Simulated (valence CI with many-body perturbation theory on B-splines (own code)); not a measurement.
# Db63+: key properties

Method: valence CI with perturbative core correlation (CI+MBPT): six valence electrons over a frozen Dirac-Fock core [Kr], radial functions for each j: 7 s, 7 p, 8 d, 6 f, 4 g, 1 h, with the one-electron correlation potential Σ1, the two-electron term Σ2, the three-electron term Σ3, Breit, model QED; selected CI, second order for the rest, scaled by the run's own slope (own B-spline code, finite nucleus).

No measured spectrum was set against this ion. As an estimate, large intervals hold to a few tenths of a per cent, small ones and those within an open d or f shell to about a per cent. Among the levels kept, up to 610 cm⁻¹ of a level comes from second order outside the variational space, and about a tenth of that is noise between levels of different J, which matters for small intervals. The list stops below the first excitations out of the core. Only levels of the ground parity were solved; by the run's estimate the other parity begins above the list, which can be wrong where configurations are misplaced.

Levels are named by their leading jj configuration (3d3/2^4 stands for four electrons in 3d with j = 3/2), which in mixed levels can hold well under half, so a name can repeat and another be missing.

Rates and lifetimes use the calculated energies. Strong lines usually hold to 10 to 20 %, long lifetimes can be off by a factor of two.

**Question.** What is the ground level?

**Answer.** (4d3/2^4 4d5/2^2) J=4, composition 43 % 4d6 3F + 23 % 4d6 5D + 17 % 4d6 1G, g = 1.208.

**Question.** How well does LS coupling describe the low levels?

**Answer.** Among the lowest 20 levels the leading LS term, summed over configurations, holds 51 % on average. For single configurations the figures are 51 % in LS and 99 % in jj coupling. Terms mix most in the J = 2 level at 128.34 eV, where the leading one holds 31 %.

**Question.** What is the ionisation energy?

**Answer.** 4327.2 eV; NIST lists 4326 ± 19 eV (theoretical).

**Question.** Name the longest-lived excited levels whose lifetime is computed, and their main decay.

**Answer.** (4d3/2^4 4d5/2^2) J=2 at 5.00 eV lives 73.7 s, mostly by E2 to (4d3/2^4 4d5/2^2) J=4; (4d3/2^4 4d5/2^2) J=0 at 17.87 eV lives 168 ms, mostly by E2 to (4d3/2^4 4d5/2^2) J=2; (4d3/2^3 4d5/2^3) J=6 at 113.24 eV lives 369 μs, mostly by E2 to (4d3/2^4 4d5/2^2) J=4.

Timing: the run behind this took 16 min of wall time on one thread of Intel Xeon at 2.3 GHz. The host was shared, so the time is rough.
